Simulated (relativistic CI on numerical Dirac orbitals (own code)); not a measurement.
## Pa XXXVIII: computed level list

Calculated at this level of theory: Dirac-Coulomb-Breit CI, separate exchange-only KLI orbitals for each configuration, a model potential for QED, unscaled Slater integrals (own radial code, finite nucleus).

Configuration list (outside the closed core [Ar] 3d10 4p6): 4s2 4d10 4f8, 4s2 4d9 4f9, 4s2 4d10 4f7 5s, 4s2 4d8 4f10, 4s2 4d10 4f6 5s2, 4s 4d10 4f9, 4s2 4d10 4f7 6s, 4d10 4f10, 4s2 4d10 4f7 7s, 4s 4d10 4f7 5s2. Levels of other configurations are missing.

The lowest level is 4s2 4d10 4f8 7F_6, with 36 % of that term; Hund's rules for 4s2 4d10 4f8 give 7F with J = 6, in agreement.

```
No.  Configuration  Term   J  E (cm⁻¹)   %  Next component (%)  Landé g  Lifetime (s)
  1   4s2 4d10 4f8    7F   6       0.0  36               34 5G    1.321              
  2   4s2 4d10 4f8    5D   4   14400.1  30               22 3F    1.310      1.76e+04
  3   4s2 4d10 4f8    3P   2   46191.9  25               23 5D    1.343      1.25e+02
  4   4s2 4d10 4f8    7F   5   59953.1  57               23 5G    1.385      1.16e-04
  5   4s2 4d10 4f8    7F   3   72758.6  41               26 5D    1.369      1.01e-04
  6   4s2 4d10 4f8    5D   0   76356.9  32               27 7F               8.60e+01
  7   4s2 4d10 4f8    7F   6   79107.2  30               19 3K    1.128      6.43e-05
  8   4s2 4d10 4f8    7F   1   89910.5  44               35 5D    1.374      1.62e-04
  9   4s2 4d10 4f8    3H   4  103038.8  21               16 5D    1.102      6.71e-05
 10   4s2 4d10 4f8    5L  10  111890.2  42               37 3M    1.114              
 11   4s2 4d10 4f8    3I   7  114605.7  25               22 5H    1.107      1.73e-04
 12   4s2 4d10 4f8    5H   5  126402.9  21               16 3H    1.114      7.66e-05
 13   4s2 4d10 4f8    3K   8  128023.0  31               21 5I    1.102      2.81e-02
 14   4s2 4d10 4f8    5G   3  134088.6  23               18 3F    0.945      1.03e-04
 15   4s2 4d10 4f8    5L   9  134938.9  29               26 5K    1.113      5.66e-03
 16   4s2 4d10 4f8    7F   4  139657.9  47               24 5D    1.382      3.30e-05
 17   4s2 4d10 4f8    3H   6  140550.8  24               14 5I    1.075      5.00e-04
 18   4s2 4d10 4f8    5G   5  141620.8  22               21 3H    1.143      6.11e-05
 19   4s2 4d10 4f8    3F   2  143147.2  31               24 5G    0.874      8.80e-05
 20   4s2 4d10 4f8    7F   2  149953.4  30               18 5G    1.170      4.15e-05
 21   4s2 4d10 4f8    3I   7  153487.1  28               21 3K    1.090      9.99e-04
 22   4s2 4d10 4f8    3H   6  164811.0  20               17 5L    1.079      3.87e-05
 23   4s2 4d10 4f8    5F   4  165110.5  27               19 5D    1.239      3.53e-04
 24   4s2 4d10 4f8    5D   3  166061.1  32               17 5F    1.337      1.58e-04
 25   4s2 4d10 4f8    5P   2  169865.6  24               19 3P    1.508      1.58e-04
 26   4s2 4d10 4f8    7F   0  170315.3  45               26 1S               2.66e-05
 27   4s2 4d10 4f8    3H   5  171988.9  23               21 7F    1.171      4.33e-05
 28   4s2 4d10 4f8    3H   4  174906.9  34               17 5H    0.905      5.15e-04
 29   4s2 4d10 4f8    5G   6  179266.2  27               21 3H    1.171      1.22e-04
 30   4s2 4d10 4f8    3K   8  179809.0  33               27 5K    1.100      1.40e-03
 31   4s2 4d10 4f8    3P   2  182549.0  35               22 5F    1.150      6.75e-05
 32   4s2 4d10 4f8    5H   7  187748.3  42               34 5L    1.099      6.96e-05
 33   4s2 4d10 4f8    5F   1  188403.3  38               29 3D    0.654      5.11e-05
 34   4s2 4d10 4f8    3G   5  192031.0  22               13 3H    1.074      1.28e-04
 35   4s2 4d10 4f8    5L   8  198137.5  44               26 5I    1.110      9.97e-05
 36   4s2 4d10 4f8    5L  10  199277.2  37               29 3O    1.044      7.16e-05
 37   4s2 4d10 4f8    5L   9  199827.2  47               18 3L    1.105      8.28e-05
 38   4s2 4d10 4f8    5H   6  203409.5  42               17 3I    1.110      6.22e-05
 39   4s2 4d10 4f8    5G   4  203460.1  25               24 5I    0.989      3.55e-05
 40   4s2 4d10 4f8    3D   3  203690.8  24               16 3F    1.203      3.30e-05
 41   4s2 4d10 4f8    3P   0  208700.7  45               38 5D               3.32e-03
 42   4s2 4d10 4f8    5I   7  208801.2  27               27 3I    1.146      5.81e-04
 43   4s2 4d10 4f8    5I   5  212396.2  22               22 5G    1.048      3.73e-05
 44   4s2 4d10 4f8    5G   4  214569.5  21               18 5D    1.105      4.10e-05
 45   4s2 4d10 4f8    3F   3  214863.4  27               22 1F    0.984      1.24e-04
 46   4s2 4d10 4f8    3I   6  218892.7  18               15 1I    1.014      1.20e-04
 47   4s2 4d10 4f8    5H   3  221102.8  40               24 3F    0.803      5.67e-05
 48   4s2 4d10 4f8    3N  11  222225.4  51               49 3O    1.045      2.95e-04
 49   4s2 4d10 4f8    3O  12  222247.3  70               30 1Q    1.053      3.71e+01
 50   4s2 4d10 4f8    3M   8  224607.0  28               27 1L    1.042      6.00e-05
 51   4s2 4d10 4f8    3D   1  224689.1  49               23 5D    1.021      7.93e-05
 52   4s2 4d10 4f8    5I   6  226236.1  20               17 5G    1.079      5.14e-05
 53   4s2 4d10 4f8    5K   9  226854.1  36               27 3N    1.053      5.89e-05
 54   4s2 4d10 4f8    5G   2  229911.8  26               17 3P    1.012      3.71e-05
 55   4s2 4d10 4f8    5G   3  230056.4  25               18 5P    1.221      3.02e-05
 56   4s2 4d10 4f8    5I   7  231130.5  31               23 3K    1.070      7.92e-05
 57   4s2 4d10 4f8    5I   5  233384.6  31               20 3H    1.005      5.57e-05
 58   4s2 4d10 4f8    5P   1  234532.5  31               25 3D    1.256      5.22e-05
 59   4s2 4d10 4f8    3G   4  235648.6  31               20 5D    1.141      6.77e-05
 60   4s2 4d10 4f8    3M  10  241066.2  69               22 3N    1.067      3.96e-04
 61   4s2 4d10 4f8    5D   3  241539.6  44               17 7F    1.291      2.46e-05
 62   4s2 4d10 4f8    3F   2  242215.0  32               26 5G    0.797      1.36e-04
 63   4s2 4d10 4f8    5H   4  242396.9  19               17 3F    1.026      4.61e-05
 64   4s2 4d10 4f8    5D   2  245121.4  19               18 3P    1.304      6.70e-05
 65   4s2 4d10 4f8    5K   7  245697.9  31               28 5H    1.116      7.34e-05
 66   4s2 4d10 4f8    3H   4  246343.0  22               20 5H    1.021      6.91e-05
 67   4s2 4d10 4f8    3H   5  247441.1  32               25 3I    1.007      1.13e-04
 68   4s2 4d10 4f8    3K   6  249249.9  17               17 3H    1.019      5.63e-05
 69   4s2 4d10 4f8    3G   3  249619.6  25               19 3F    1.053      2.98e-04
 70   4s2 4d10 4f8    5D   1  250426.4  36               33 3P    1.201      5.56e-05
```

Energies count from the lowest computed level; lifetimes are radiative, by E1, M1, E2, M2 decay to levels of this space only; some are left blank where a channel outside the calculation adds to the decay or the decay crosses a small, uncertain gap.

The mean weight of the leading LS term, summed over parents, in these 70 levels is 32 %, and that of the leading jj configuration (from the same eigenvectors) 73 %, so jj coupling describes them better and the LS labels are nominal.

At this charge energies of transitions that change n are usually good to better than 1 %, and those within a shell (Δn = 0) to a few per cent. Terms inside the open d or f shell come out 10 to 20 % too wide with unscaled integrals.

LS names give the leading component of a level, which can be under half, so a name can repeat, a term be missing and a line seem to break the LS rules.

Time and hardware: the run behind this needed 32 s (wall time) on one thread (processor not recorded).
